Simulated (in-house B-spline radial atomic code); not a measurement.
Configurations of Bk⁴⁺, with energies counted from [Rn] (5f5/2)6 (5f7/2)1. All numbers are computed (Dirac-Hartree-Fock, average of each configuration as written; Fermi nucleus of rms radius 5.81532 fm) with a B-spline radial code for spherical atoms, not measured. Energies include first-order Breit, QED and recoil terms.

Occupations are held fixed; configurations that lie above the ionisation limit could autoionise.

| configuration | E - E(ref) (eV) | highest orbital | its <r> (bohr) |
| --- | --- | --- | --- |
| [Rn] (5f5/2)2 (5f7/2)4 7s1 | 23.546 | 7s1/2 | 2.84 |
| [Rn] (5f5/2)6 (7d3/2)1 | 29.969 | 7d3/2 | 4.456 |
| [Rn] (5f5/2)5 (5f7/2)1 (8p1/2)1 | 36.379 | 8p1/2 | 5.584 |
| [Rn] (5f5/2)6 (10f7/2)1 | 45.806 | 10f7/2 | 18.83 |
| [Xe] (4f5/2)5 (4f7/2)8 5d10 (5f5/2)6 (5f7/2)1 6s2 6p6 (10p1/2)1 | 559.51 | 10p1/2 | 12.03 |
| [Xe] (4f5/2)5 (4f7/2)8 5d10 (5f7/2)7 6s2 6p6 (8d5/2)1 | 562.93 | 8d5/2 | 7.338 |

Order these further configurations by energy, lowest first.
A. [Rn] (5f5/2)2 (5f7/2)4 (7g7/2)1
B. [Rn] (5f7/2)7
C. [Xe] 4f14 (5d3/2)4 (5d5/2)5 (5f5/2)5 (5f7/2)2 6s2 6p6 (7p1/2)1
D. [Xe] 4f14 (5d3/2)3 (5d5/2)6 (5f5/2)2 (5f7/2)5 6s2 6p6 (6g9/2)1
E. [Xe] 4f14 5d10 (5f5/2)2 (5f7/2)5 6s2 (6p1/2)2 (6p3/2)3 (9g9/2)1

B (8.9272 eV), A (53.95 eV), E (70.706 eV), C (145.53 eV), D (185.61 eV).

How far above the reference does [Xe] 4f14 5d10 (5f5/2)6 (5f7/2)1 6s2 (6p1/2)1 (6p3/2)4 (10d5/2)1 lie?

75.151 eV; its least bound orbital is 10d5/2 with <r> = 14.85 bohr.

Timing: 13 timed runs behind this took 1.7 to 4.3 s of wall time each (median 2.1 s), on one thread (processor not recorded).
